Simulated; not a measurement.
The same ligand exchange along the group Mg, Zn, Cd.

Gas-phase electronic energies from the program, PBE0-D4/def2-TZVP geometries. CBS: MP2 limit from def2 TZ/QZ plus the TZ coupled-cluster correction, frozen cores. This one scheme is used for every species. DFT in def2-TZVPP. def2 core potentials past Kr. For Br, Cd, Mg outer-core shells are correlated without core-valence functions, which leaves a few kJ/mol of doubt a bond. Scalar relativity is left out up to krypton.

```csv
reaction,CCSD(T)/CBS(def2) (kJ/mol)
`[F][Mg][Br]` + HBr → `[Br][Mg][Br]` + H–F,-33
`[F][Zn][Br]` + HBr → `[Br][Zn][Br]` + H–F,-85
`[F][Cd][Br]` + HBr → `[Br][Cd][Br]` + H–F,?
```

Question: Fill in the missing values. (Estimate.)

Answer: Computed: `[F][Cd][Br]` + HBr → `[Br][Cd][Br]` + H–F: -115.0 kJ/mol.

Largest T1 diagnostic: 0.014, for `[F][Cd][Br]`.

Wall times of runs on species here: PBE0-D4/def2-TZVP vibrational analysis (8 runs), 1.2 to 51 s each. They ran on 2 to 4 threads of various AMD EPYC and Arm Neoverse processors (where recorded). Some shared hosts; development build.
